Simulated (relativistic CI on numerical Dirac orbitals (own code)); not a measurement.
Energy levels of Hs LXXXI

Method of calculation: Dirac-Coulomb-Breit CI, KLI orbitals optimised for each configuration, model QED, unscaled Slater integrals (own radial code, finite nucleus).

CI space (outside the closed core [Ne] 3s2): 3p6 3d10, 3p6 3d9 4s, 3p6 3d9 4p, 3p6 3d9 4d, 3p5 3d10 4s, 3p6 3d9 4f, 3p6 3d8 4s2, 3p5 3d10 4p, 3p6 3d8 4s 4p, 3p6 3d8 4s 4d, 3p5 3d10 4d, 3p6 3d9 5s, 3p6 3d8 4p2, 3p5 3d9 4s2, 3p5 3d10 4f, 3p6 3d9 5p. Levels of other configurations are missing.

| No. | Configuration | Term | J | E (Ry) | % | Next component (%) |
| --- | --- | --- | --- | --- | --- | --- |
| 1 | 3p6 3d10 | 1S | 0 | 0.000 | 100 |  |
| 2 | 3p6 3d9 4s | 3D | 3 | 273.202 | 100 |  |
| 3 | 3p6 3d9 4s | 1D | 2 | 273.474 | 59 | 41 3D |
| 4 | 3p6 3d9 4p | 3P° | 2 | 287.443 | 49 | 35 3D° |
| 5 | 3p6 3d9 4p | 3F° | 3 | 287.540 | 45 | 33 1F° |
| 6 | 3p6 3d9 4s | 3D | 1 | 302.712 | 100 |  |
| 7 | 3p6 3d9 4s | 3D | 2 | 302.851 | 59 | 41 1D |
| 8 | 3p6 3d9 4p | 3F° | 2 | 316.867 | 75 | 19 1D° |
| 9 | 3p6 3d9 4p | 3D° | 1 | 317.393 | 50 | 33 1P° |
| 10 | 3p6 3d9 4p | 1D° | 2 | 346.215 | 44 | 37 3P° |
| 11 | 3p6 3d9 4p | 3F° | 4 | 346.286 | 100 |  |
| 12 | 3p6 3d9 4p | 1P° | 1 | 346.308 | 54 | 28 3P° |
| 13 | 3p6 3d9 4p | 3D° | 3 | 346.948 | 71 | 27 1F° |
| 14 | 3p5 3d10 4s | 3P° | 2 | 350.825 | 92 | 4 3p6 3d9 4p 3P° |
| 15 | 3p5 3d10 4s | 1P° | 1 | 351.366 | 61 | 30 3P° |
| 16 | 3p5 3d10 4p | 3P | 1 | 363.010 | 29 | 20 3p6 3d9 4d 3P |
| 17 | 3p5 3d10 4p | 3D | 2 | 364.050 | 36 | 24 1D |
| 18 | 3p6 3d9 4d | 3G | 4 | 365.721 | 51 | 40 1G |
| 19 | 3p6 3d9 4d | 3F | 3 | 366.259 | 50 | 23 1F |
| 20 | 3p6 3d9 4d | 3D | 2 | 366.817 | 36 | 19 3P |
| 21 | 3p6 3d9 4d | 3P | 1 | 367.059 | 29 | 20 3p5 3d10 4p 3P |
| 22 | 3p6 3d9 4p | 3P° | 0 | 375.473 | 100 |  |
| 23 | 3p6 3d9 4p | 3F° | 3 | 375.966 | 53 | 40 1F° |
| 24 | 3p6 3d9 4p | 3P° | 1 | 375.975 | 52 | 41 3D° |
| 25 | 3p6 3d9 4p | 3D° | 2 | 376.339 | 53 | 20 1D° |
| 26 | 3p6 3d9 4d | 1P | 1 | 376.369 | 56 | 27 3S |
| 27 | 3p6 3d9 4d | 3G | 5 | 376.547 | 100 |  |
| 28 | 3p6 3d9 4d | 3D | 3 | 377.105 | 61 | 36 1F |
| 29 | 3p6 3d9 4d | 1D | 2 | 377.284 | 48 | 44 3P |
| 30 | 3p6 3d9 4d | 3F | 4 | 377.333 | 80 | 20 1G |
| 31 | 3p6 3d9 4d | 3P | 0 | 380.852 | 63 | 37 1S |
| 32 | 3p6 3d9 4d | 3G | 3 | 395.128 | 82 | 16 1F |
| 33 | 3p6 3d9 4d | 3D | 1 | 395.152 | 55 | 37 1P |
| 34 | 3p6 3d9 4f | 3P° | 0 | 395.261 | 100 |  |
| 35 | 3p6 3d9 4f | 3P° | 1 | 395.760 | 64 | 35 3D° |
| 36 | 3p6 3d9 4d | 3F | 2 | 395.927 | 67 | 29 1D |
| 37 | 3p6 3d9 4f | 3H° | 5 | 396.052 | 52 | 43 1H° |
| 38 | 3p6 3d9 4f | 3D° | 2 | 396.363 | 54 | 28 3F° |
| 39 | 3p6 3d9 4f | 3F° | 3 | 396.726 | 54 | 19 3G° |
| 40 | 3p6 3d9 4f | 3G° | 4 | 396.807 | 51 | 27 1G° |
| 41 | 3p6 3d9 4f | 3H° | 6 | 399.418 | 100 |  |
| 42 | 3p6 3d9 4d | 1S | 0 | 399.611 | 62 | 37 3P |
| 43 | 3p6 3d9 4f | 1D° | 2 | 399.652 | 53 | 30 3P° |
| 44 | 3p6 3d9 4f | 3F° | 4 | 400.235 | 65 | 32 1G° |
| 45 | 3p6 3d9 4f | 3G° | 5 | 400.425 | 83 | 16 1H° |
| 46 | 3p6 3d9 4f | 3D° | 3 | 400.520 | 46 | 46 1F° |
| 47 | 3p6 3d9 4f | 1P° | 1 | 403.156 | 47 | 32 3D° |
| 48 | 3p6 3d9 4d | 3P | 1 | 405.942 | 51 | 30 3S |
| 49 | 3p6 3d9 4d | 3G | 4 | 406.250 | 49 | 40 1G |
| 50 | 3p6 3d9 4d | 3D | 2 | 406.529 | 50 | 25 3P |
| 51 | 3p6 3d9 4d | 3F | 3 | 406.746 | 50 | 25 1F |
| 52 | 3p5 3d10 4p | 3D | 3 | 423.576 | 100 |  |
| 53 | 3p5 3d10 4p | 1P | 1 | 423.624 | 56 | 37 3S |
| 54 | 3p5 3d10 4p | 3P | 2 | 424.240 | 67 | 33 1D |
| 55 | 3p6 3d9 4f | 3H° | 4 | 425.541 | 84 | 13 1G° |
| 56 | 3p6 3d9 4f | 3F° | 2 | 425.905 | 53 | 36 1D° |
| 57 | 3p6 3d9 4f | 3G° | 3 | 426.541 | 69 | 25 1F° |
| 58 | 3p5 3d10 4p | 1S | 0 | 427.049 | 64 | 35 3P |
| 59 | 3p6 3d9 4f | 1P° | 1 | 428.512 | 53 | 33 3D° |
| 60 | 3p6 3d9 4f | 3P° | 2 | 428.950 | 51 | 37 3D° |
| 61 | 3p6 3d9 4f | 3H° | 5 | 429.297 | 47 | 40 1H° |
| 62 | 3p6 3d9 4f | 3F° | 3 | 429.742 | 42 | 37 3D° |
| 63 | 3p6 3d9 4f | 3G° | 4 | 429.899 | 46 | 27 1G° |
| 64 | 3p5 3d10 4d | 3P° | 0 | 442.608 | 100 |  |
| 65 | 3p5 3d10 4d | 3P° | 1 | 443.115 | 56 | 38 3D° |
| 66 | 3p5 3d10 4d | 3F° | 3 | 443.117 | 53 | 40 1F° |
| 67 | 3p5 3d10 4d | 3D° | 2 | 443.560 | 54 | 19 1D° |
| 68 | 3p5 3d10 4d | 3F° | 4 | 453.984 | 100 |  |
| 69 | 3p5 3d10 4d | 1P° | 1 | 454.282 | 61 | 27 3P° |
| 70 | 3p5 3d10 4d | 1D° | 2 | 454.288 | 47 | 42 3P° |

Energies count from the lowest computed level; ° marks odd parity.

The mean weight of the leading LS term, summed over parents, in these 70 levels is 63 %, and that of the leading jj configuration (from the same eigenvectors) 97 %, so jj coupling describes them better and the LS labels are nominal.

At this charge energies of transitions that change n are usually good to better than 1 %, and those within a shell (Δn = 0) to a few per cent.

LS names give the leading component of a level, which can be under half, so a name can repeat, a term be missing and a line seem to break the LS rules.

The run behind this took 1.5 s of wall time on one thread (processor not recorded).
